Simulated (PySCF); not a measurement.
C4H5BFN, SMILES B1(F)CC[C@@H]1C#N.

Coordinates come from a B3LYP-D3(BJ)/def2-SVP optimisation. The structure was generated by enumeration; whether it is a known compound was not checked.

Two levels are set side by side: PBE/def2-TZVP (PySCF) and CAM-B3LYP/def2-TZVP (PySCF). Same geometry, gas phase. Differences are taken from unrounded values.

```tsv
quantity	PBE
orbital gap (eV)	5.04
highest occupied level (eV)	-7.21
lowest empty level (eV)	-2.17
dipole moment (D)	4.81
mean polarisability (bohr³)	62.7
```

Question: These are the PBE values. What does CAM-B3LYP give? (Estimate from the structure and the level; the computed values follow.)

Answer: 
| quantity | CAM-B3LYP | PBE minus CAM-B3LYP |
|---|---|---|
| orbital gap (eV) | 9.97 | -4.92 |
| highest occupied level (eV) | -9.97 | 2.76 |
| lowest empty level (eV) | 0.00 | -2.17 |
| dipole moment (D) | 4.92 | -0.11 |
| mean polarisability (bohr³) | 59.7 | 3.0 |

PBE's occupied levels lie high since its potential decays too fast outside the molecule; exact exchange lowers them and widens the gap. PBE's more diffuse valence density responds more strongly to a field. Differences between two approximate levels are no errors against the true value.

Rough cost on one machine, each run with all the roots and properties that it gave: CAM-B3LYP against PBE within a factor of 2.
